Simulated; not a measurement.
# Nudged elastic band run: CH₇BO₂

Input file:

```yaml
crystal:
  periodic: [false, false, false]
  atoms:
    - { symbol: B, position_ang: [0.015856, -0.365761, -0.014464] }
    - { symbol: H, position_ang: [-0.20287, -1.148845, 0.874435] }
    - { symbol: C, position_ang: [1.471151, -0.11665, -0.564472] }
    - { symbol: H, position_ang: [1.759345, -0.975376, -1.18795] }
    - { symbol: H, position_ang: [1.546247, 0.772048, -1.203234] }
    - { symbol: H, position_ang: [2.222758, -0.054934, 0.23082] }
    - { symbol: O, position_ang: [-1.036945, 0.095353, -0.7769] }
    - { symbol: H, position_ang: [-1.87543, -0.226408, -0.425967] }
    - { symbol: O, position_ang: [-0.043017, 1.537403, 1.361057] }
    - { symbol: H, position_ang: [-0.557202, 1.877252, 0.614211] }
    - { symbol: H, position_ang: [0.845908, 1.889718, 1.218163] }
basis:
  gaussian: { orbitals: "6-31G*" }
hamiltonian:
  xc: pbe0
neb:
  order_check: false
  images: 5
  f_tol: 0.05
  max_iterations: 60
  final_atoms:
    - { symbol: B, position_ang: [-0.07302507, 0.44650592, -0.477633] }
    - { symbol: H, position_ang: [-0.04056899, 0.26065554, 3.68843306] }
    - { symbol: C, position_ang: [1.33578469, 0.03136459, -1.08291268] }
    - { symbol: H, position_ang: [1.36002802, -1.01454869, -1.41176979] }
    - { symbol: H, position_ang: [1.56306183, 0.64354303, -1.96637086] }
    - { symbol: H, position_ang: [2.16646396, 0.16761509, -0.38066102] }
    - { symbol: O, position_ang: [-1.25517587, -0.03209895, -0.9667112] }
    - { symbol: H, position_ang: [-1.10947813, -0.65566679, -1.68558781] }
    - { symbol: O, position_ang: [-0.20452839, 1.33853345, 0.55216578] }
    - { symbol: H, position_ang: [0.65446576, 1.64877565, 0.85693774] }
    - { symbol: H, position_ang: [-0.25122682, 0.44912116, 2.99980878] }
  initial_path:
    images:
      - { positions_ang: [[0.015856, -0.365761, -0.014464], [-0.20287, -1.148845, 0.874435], [1.471151, -0.11665, -0.564472], [1.759345, -0.975376, -1.18795], [1.546247, 0.772048, -1.203234], [2.222758, -0.054934, 0.23082], [-1.036945, 0.095353, -0.7769], [-1.87543, -0.226408, -0.425967], [-0.043017, 1.537403, 1.361057], [-0.557202, 1.877252, 0.614211], [0.845908, 1.889718, 1.218163]] }
      - { positions_ang: [[0.00446963, -0.2316482, -0.03270726], [-0.20758828, -0.78769523, 1.06779748], [1.4655521, -0.08952019, -0.60647743], [1.74534294, -1.01469116, -1.09163952], [1.52640261, 0.69688872, -1.34721432], [2.20923354, 0.09369598, 0.16424109], [-1.06935515, 0.12798638, -0.82352459], [-1.82808788, -0.35628291, -0.56343032], [0.0110244, 1.55987259, 1.10691863], [-0.23955489, 1.76333433, 0.93200549], [0.52836199, 1.52185969, 1.31972975]] }
      - { positions_ang: [[-0.00691674, -0.09753541, -0.05095053], [-0.21230656, -0.42654545, 1.26115996], [1.45995319, -0.06239037, -0.64848286], [1.73134088, -1.05400631, -0.99532905], [1.50655821, 0.62172945, -1.49119463], [2.19570908, 0.24232596, 0.09766218], [-1.10176531, 0.16061975, -0.87014918], [-1.78074576, -0.48615783, -0.70089364], [0.06506581, 1.58234218, 0.85278027], [0.07809222, 1.64941666, 1.24979998], [0.21081598, 1.15400138, 1.4212965]] }
      - { positions_ang: [[-0.01830311, 0.03657739, -0.06919379], [-0.21702484, -0.06539568, 1.45452244], [1.45435429, -0.03526056, -0.69048829], [1.71733882, -1.09332147, -0.89901857], [1.48671382, 0.54657017, -1.63517495], [2.18218461, 0.39095594, 0.03108327], [-1.13417546, 0.19325313, -0.91677377], [-1.73340364, -0.61603274, -0.83835696], [0.11910721, 1.60481177, 0.5986419], [0.39573933, 1.53549899, 1.56759448], [-0.10673003, 0.78614307, 1.52286325]] }
      - { positions_ang: [[-0.03654377, 0.17322023, -0.2053402], [-0.15820623, 0.04328806, 2.19915931], [1.41483109, -0.01305218, -0.82129642], [1.59823522, -1.06706388, -1.06993565], [1.51216316, 0.57889445, -1.74557358], [2.1769444, 0.31650899, -0.10616482], [-1.17450893, 0.11813577, -0.93341958], [-1.52542847, -0.62924409, -1.12076724], [0.01122868, 1.51605233, 0.58314986], [0.48198147, 1.57325788, 1.3307089], [-0.15489562, 0.67380243, 2.01517843]] }
      - { positions_ang: [[-0.05478442, 0.30986308, -0.3414866], [-0.09938761, 0.1519718, 2.94379619], [1.37530789, 0.00915621, -0.95210455], [1.47913162, -1.04080628, -1.24085272], [1.53761249, 0.61121874, -1.85597222], [2.17170418, 0.24206204, -0.24341292], [-1.2148424, 0.04301841, -0.95006539], [-1.3174533, -0.64245544, -1.40317753], [-0.09664985, 1.42729289, 0.56765782], [0.56822361, 1.61101676, 1.09382332], [-0.20306122, 0.56146179, 2.50749361]] }
      - { positions_ang: [[-0.07302507, 0.44650592, -0.477633], [-0.04056899, 0.26065554, 3.68843306], [1.33578469, 0.03136459, -1.08291268], [1.36002802, -1.01454869, -1.41176979], [1.56306183, 0.64354303, -1.96637086], [2.16646396, 0.16761509, -0.38066102], [-1.25517587, -0.03209895, -0.9667112], [-1.10947813, -0.65566679, -1.68558781], [-0.20452839, 1.33853345, 0.55216578], [0.65446576, 1.64877565, 0.85693774], [-0.25122682, 0.44912116, 2.99980878]] }
```

Command:

```bash
$ dft run input.yaml --threads 1 --pin off --max-ram 2048MiB --backend cpu --events-out ev --progress --plain --runs-dir out
```

Output, in part (warnings, iteration lines):

```
NEB end point (image 0): max|allowed force component| = 2.263e-2 eV/Å (the criterion of neb.relax_end_points is 1.000e-2)
NEB end point (image 6): max|allowed force component| = 1.828e-2 eV/Å (the criterion of neb.relax_end_points is 1.000e-2)
NEB iter   1: max|band force component| = 3.025e2 eV/Å  barrier→ = 73.9192 eV  barrier← = 74.9793 eV  Δτ_max = 0.2000 Å  (174 SCF iters)
NEB iter   2: max|band force component| = 1.549e2 eV/Å  barrier→ = 32.9587 eV  barrier← = 34.0188 eV  Δτ_max = 0.1061 Å  (140 SCF iters)
NEB iter   3: max|band force component| = 6.012e1 eV/Å  barrier→ = 18.5670 eV  barrier← = 19.6271 eV  Δτ_max = 0.2000 Å  (137 SCF iters)
NEB iter   4: max|band force component| = 4.890e1 eV/Å  barrier→ = 8.8737 eV  barrier← = 9.9338 eV  Δτ_max = 0.1766 Å  (141 SCF iters)
NEB iter   5: max|band force component| = 2.641e1 eV/Å  barrier→ = 4.7012 eV  barrier← = 5.7613 eV  Δτ_max = 0.1999 Å  (136 SCF iters)
NEB iter   6: max|band force component| = 1.697e1 eV/Å  barrier→ = 3.0324 eV  barrier← = 4.0925 eV  Δτ_max = 0.2000 Å  (141 SCF iters)
NEB iter   7: max|band force component| = 5.897e0 eV/Å  barrier→ = 3.0322 eV  barrier← = 4.0923 eV  Δτ_max = 0.1003 Å  (137 SCF iters)
NEB iter   8: max|band force component| = 4.233e0 eV/Å  barrier→ = 1.8705 eV  barrier← = 2.9307 eV  Δτ_max = 0.1015 Å  (136 SCF iters)
NEB iter   9: max|band force component| = 3.594e0 eV/Å  barrier→ = 1.1676 eV  barrier← = 2.2277 eV  Δτ_max = 0.1015 Å  (137 SCF iters)
NEB iter  10: max|band force component| = 2.786e0 eV/Å  barrier→ = 0.6868 eV  barrier← = 1.7470 eV  Δτ_max = 0.0991 Å  (138 SCF iters)
NEB iter  11: max|band force component| = 1.708e0 eV/Å  barrier→ = 0.5109 eV  barrier← = 1.5710 eV  Δτ_max = 0.0994 Å  (137 SCF iters)
NEB iter  12: max|band force component| = 7.673e-1 eV/Å  barrier→ = 0.4662 eV  barrier← = 1.5263 eV  Δτ_max = 0.1988 Å  (135 SCF iters)
NEB iter  13: max|band force component| = 8.219e-1 eV/Å  barrier→ = 0.4212 eV  barrier← = 1.4814 eV  Δτ_max = 0.0998 Å  (130 SCF iters)
NEB iter  14: max|band force component| = 4.574e-1 eV/Å  barrier→ = 0.3468 eV  barrier← = 1.4069 eV  CI = image 2  Δτ_max = 0.1006 Å  (136 SCF iters)
NEB iter  15: max|band force component| = 7.800e-1 eV/Å  barrier→ = 0.3984 eV  barrier← = 1.4585 eV  CI = image 2  Δτ_max = 0.0996 Å  (134 SCF iters)
NEB iter  16: max|band force component| = 9.379e-1 eV/Å  barrier→ = 0.4634 eV  barrier← = 1.5235 eV  CI = image 2  Δτ_max = 0.2000 Å  (135 SCF iters)
NEB iter  17: max|band force component| = 1.180e0 eV/Å  barrier→ = 0.3544 eV  barrier← = 1.4145 eV  CI = image 2  Δτ_max = 0.2000 Å  (131 SCF iters)
NEB iter  18: max|band force component| = 9.004e-1 eV/Å  barrier→ = 0.2298 eV  barrier← = 1.2899 eV  CI = image 2  Δτ_max = 0.2000 Å  (130 SCF iters)
NEB iter  19: max|band force component| = 1.715e0 eV/Å  barrier→ = 0.2784 eV  barrier← = 1.3385 eV  CI = image 2  Δτ_max = 0.1932 Å  (134 SCF iters)
NEB iter  20: max|band force component| = 2.346e0 eV/Å  barrier→ = 0.4493 eV  barrier← = 1.5095 eV  CI = image 2  Δτ_max = 0.1969 Å  (133 SCF iters)
NEB iter  21: max|band force component| = 2.366e0 eV/Å  barrier→ = 0.4179 eV  barrier← = 1.4780 eV  CI = image 2  Δτ_max = 0.1972 Å  (137 SCF iters)
NEB iter  22: max|band force component| = 2.335e0 eV/Å  barrier→ = 0.4605 eV  barrier← = 1.5206 eV  CI = image 2  Δτ_max = 0.2000 Å  (135 SCF iters)
NEB iter  23: max|band force component| = 2.002e0 eV/Å  barrier→ = 0.4370 eV  barrier← = 1.4971 eV  CI = image 2  Δτ_max = 0.1998 Å  (134 SCF iters)
NEB iter  24: max|band force component| = 1.640e0 eV/Å  barrier→ = 0.3323 eV  barrier← = 1.3924 eV  CI = image 2  Δτ_max = 0.2000 Å  (131 SCF iters)
NEB iter  25: max|band force component| = 1.991e0 eV/Å  barrier→ = 0.4193 eV  barrier← = 1.4794 eV  CI = image 3  Δτ_max = 0.1998 Å  (131 SCF iters)
NEB iter  26: max|band force component| = 1.239e0 eV/Å  barrier→ = 0.2164 eV  barrier← = 1.2766 eV  CI = image 2  Δτ_max = 0.1954 Å  (127 SCF iters)
NEB iter  27: max|band force component| = 2.189e0 eV/Å  barrier→ = 0.9504 eV  barrier← = 2.0105 eV  CI = image 3  Δτ_max = 0.2000 Å  (132 SCF iters)
NEB iter  28: max|band force component| = 1.601e0 eV/Å  barrier→ = 0.2544 eV  barrier← = 1.3146 eV  CI = image 3  Δτ_max = 0.2000 Å  (136 SCF iters)
NEB iter  29: max|band force component| = 1.381e0 eV/Å  barrier→ = 0.1938 eV  barrier← = 1.2539 eV  CI = image 2  Δτ_max = 0.2000 Å  (131 SCF iters)
NEB iter  30: max|band force component| = 2.010e0 eV/Å  barrier→ = 0.7188 eV  barrier← = 1.7789 eV  CI = image 3  Δτ_max = 0.2000 Å  (129 SCF iters)
NEB iter  31: max|band force component| = 1.659e0 eV/Å  barrier→ = 0.2795 eV  barrier← = 1.3396 eV  CI = image 3  Δτ_max = 0.2000 Å  (130 SCF iters)
NEB iter  32: max|band force component| = 1.773e0 eV/Å  barrier→ = 0.3747 eV  barrier← = 1.4348 eV  CI = image 3  Δτ_max = 0.2000 Å  (127 SCF iters)
NEB iter  33: max|band force component| = 2.083e0 eV/Å  barrier→ = 0.2267 eV  barrier← = 1.2868 eV  CI = image 3  Δτ_max = 0.2000 Å  (134 SCF iters)
NEB iter  34: max|band force component| = 2.057e0 eV/Å  barrier→ = 0.3206 eV  barrier← = 1.3807 eV  CI = image 3  Δτ_max = 0.2000 Å  (136 SCF iters)
NEB iter  35: max|band force component| = 2.138e0 eV/Å  barrier→ = 0.2942 eV  barrier← = 1.3543 eV  CI = image 2  Δτ_max = 0.1997 Å  (128 SCF iters)
NEB iter  36: max|band force component| = 1.296e0 eV/Å  barrier→ = 0.1400 eV  barrier← = 1.2001 eV  CI = image 2  Δτ_max = 0.2000 Å  (134 SCF iters)
NEB iter  37: max|band force component| = 1.004e0 eV/Å  barrier→ = 0.0985 eV  barrier← = 1.1586 eV  CI = image 2  Δτ_max = 0.1944 Å  (135 SCF iters)
NEB iter  38: max|band force component| = 1.038e0 eV/Å  barrier→ = 0.0934 eV  barrier← = 1.1535 eV  CI = image 2  Δτ_max = 0.0990 Å  (128 SCF iters)
NEB iter  39: max|band force component| = 6.540e-1 eV/Å  barrier→ = 0.1021 eV  barrier← = 1.1622 eV  CI = image 2  Δτ_max = 0.0993 Å  (127 SCF iters)
NEB iter  40: max|band force component| = 2.433e-1 eV/Å  barrier→ = 0.0823 eV  barrier← = 1.1424 eV  CI = image 2  Δτ_max = 0.1895 Å  (125 SCF iters)
NEB iter  41: max|band force component| = 5.395e-1 eV/Å  barrier→ = 0.0856 eV  barrier← = 1.1458 eV  CI = image 2  Δτ_max = 0.1001 Å  (128 SCF iters)
NEB iter  42: max|band force component| = 5.860e-1 eV/Å  barrier→ = 0.0932 eV  barrier← = 1.1533 eV  CI = image 2  Δτ_max = 0.1998 Å  (130 SCF iters)
NEB iter  43: max|band force component| = 6.710e-1 eV/Å  barrier→ = 0.1098 eV  barrier← = 1.1700 eV  CI = image 2  Δτ_max = 0.1996 Å  (130 SCF iters)
NEB iter  44: max|band force component| = 2.491e0 eV/Å  barrier→ = 0.2554 eV  barrier← = 1.3155 eV  CI = image 3  Δτ_max = 0.1996 Å  (126 SCF iters)
NEB iter  45: max|band force component| = 1.232e0 eV/Å  barrier→ = 0.1293 eV  barrier← = 1.1894 eV  CI = image 2  Δτ_max = 0.2000 Å  (126 SCF iters)
NEB iter  46: max|band force component| = 2.092e0 eV/Å  barrier→ = 0.5258 eV  barrier← = 1.5859 eV  CI = image 3  Δτ_max = 0.2000 Å  (132 SCF iters)
NEB iter  47: max|band force component| = 1.409e0 eV/Å  barrier→ = 0.1010 eV  barrier← = 1.1611 eV  CI = image 2  Δτ_max = 0.2000 Å  (129 SCF iters)
NEB iter  48: max|band force component| = 3.644e-1 eV/Å  barrier→ = 0.1024 eV  barrier← = 1.1625 eV  CI = image 2  Δτ_max = 0.1944 Å  (129 SCF iters)
NEB iter  49: max|band force component| = 2.374e0 eV/Å  barrier→ = 0.1561 eV  barrier← = 1.2162 eV  CI = image 3  Δτ_max = 0.1965 Å  (128 SCF iters)
NEB iter  50: max|band force component| = 8.946e-1 eV/Å  barrier→ = 0.0680 eV  barrier← = 1.1281 eV  CI = image 2  Δτ_max = 0.1987 Å  (128 SCF iters)
NEB iter  51: max|band force component| = 2.607e0 eV/Å  barrier→ = 0.1604 eV  barrier← = 1.2205 eV  CI = image 3  Δτ_max = 0.2000 Å  (126 SCF iters)
NEB iter  52: max|band force component| = 1.434e0 eV/Å  barrier→ = 0.0589 eV  barrier← = 1.1191 eV  CI = image 2  Δτ_max = 0.1983 Å  (128 SCF iters)
NEB iter  53: max|band force component| = 7.270e-1 eV/Å  barrier→ = 0.0820 eV  barrier← = 1.1421 eV  CI = image 2  Δτ_max = 0.1991 Å  (128 SCF iters)
NEB iter  54: max|band force component| = 2.435e0 eV/Å  barrier→ = 0.1557 eV  barrier← = 1.2158 eV  CI = image 3  Δτ_max = 0.1000 Å  (134 SCF iters)
NEB iter  55: max|band force component| = 2.223e0 eV/Å  barrier→ = 0.1200 eV  barrier← = 1.1802 eV  CI = image 3  Δτ_max = 0.1987 Å  (130 SCF iters)
NEB iter  56: max|band force component| = 1.499e0 eV/Å  barrier→ = 0.0956 eV  barrier← = 1.1557 eV  CI = image 2  Δτ_max = 0.1966 Å  (130 SCF iters)
NEB iter  57: max|band force component| = 9.176e-1 eV/Å  barrier→ = 0.0717 eV  barrier← = 1.1318 eV  CI = image 2  Δτ_max = 0.1999 Å  (131 SCF iters)
NEB iter  58: max|band force component| = 2.054e0 eV/Å  barrier→ = 0.3625 eV  barrier← = 1.4226 eV  CI = image 3  Δτ_max = 0.2000 Å  (135 SCF iters)
NEB iter  59: max|band force component| = 2.069e0 eV/Å  barrier→ = 0.1960 eV  barrier← = 1.2561 eV  CI = image 3  Δτ_max = 0.2000 Å  (133 SCF iters)
NEB iter  60: max|band force component| = 1.121e0 eV/Å  barrier→ = 0.0899 eV  barrier← = 1.1500 eV  CI = image 2  Δτ_max = 0.1991 Å  (127 SCF iters)
Error: NEB band did not converge after 60 iterations: max|band force component| = 1.12e0 eV/Å (threshold 5.0e-2); raise `neb.max_iterations` in a new run, which can start from the last band evaluated (`neb.initial_path`, with `crystal.atoms` and `neb.final_atoms` set to its first and last images), …
```

The run ended unconverged. The band didn't meet its force threshold, so its energies are provisional: the largest band force was still 1.12 eV/Å, and over the last iterations the top moved between 0.09 and 0.36 eV. Neighbouring images lie up to 1.8 Å apart, so the band is torn or far too coarse. The orbitals stay closed-shell, which can raise the energy where a bond breaks towards radicals; this wasn't checked here.

Final band (atoms are numbered from 1 in the order of the input):

```csv
image,path coordinate (Å),energy (kJ/mol),B1–H2 (Å),O9–H11 (Å),B1–O9 (Å)
0,0.00,0.0,1.20,0.97,2.35
1,1.78,3.8,1.21,0.97,2.82
2,3.56,8.7,1.22,0.97,2.12
3,5.35,-0.1,1.91,1.61,1.44
4,7.09,-93.0,2.74,2.46,1.37
5,8.82,-102.1,3.77,2.63,1.37
6,10.56,-102.3,4.17,2.60,1.37
```

Run time: 7 min on 1 thread of Intel(R) Xeon(R) 6975P-C (Granite Rapids), on a shared host, peak memory 0.17 GiB.
